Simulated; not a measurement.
Question: These are the eigenvalues of the occupied orbitals of an atom or ion with whole-number occupations (Ry). All-electron calculation, Dirac Kohn-Sham, PW91, spin-unpolarised, spherical densities, finite nucleus; Fermi nuclear charge, rms radius of each element as measured or else 0.836 A^(1/3) + 0.57 fm. Program: a radial shooting solver on a logarithmic mesh with Libxc functionals.

orbital  eigenvalue
1s1/2     -9682.815
2s1/2     -1847.710
2p1/2     -1787.560
2p3/2     -1420.269
3s1/2     -476.0248
3p1/2     -448.0123
3p3/2     -362.2161
3d3/2     -317.7335
3d5/2     -300.8732
4s1/2     -126.7089
4p1/2     -113.7629
4p3/2     -90.79946
4d3/2     -70.20275
4d5/2     -66.06052
4f5/2     -38.93153
4f7/2     -37.80460
5s1/2     -30.59455
5p1/2     -25.34511
5p3/2     -19.56548
5d3/2     -11.84522
5d5/2     -10.98249
6s1/2      -6.29127
6p1/2      -4.70056
6p3/2      -3.71263
5f5/2      -2.67032
5f7/2      -2.55169
6d3/2      -1.91224

Which element is it, and in what charge state? The configuration may be excited. Open shells, if any, fill j = l - 1/2 first.

Answer: Z = 97, berkelium, charge +3: Bk3+ in [Hg] 5f8 6p4 6d2. The list shows which subshells hold electrons but not how many an open one holds; the 1s level, -4841.4 hartree, gives Z - s = 98.4 by -(Z - s)^2/2, which with screening and relativity narrows Z to a few neighbours, and the depths of the outer levels then fix element, charge and occupations together.

Cost: the run behind this needed 0.29 s of wall time on one thread (processor not recorded).
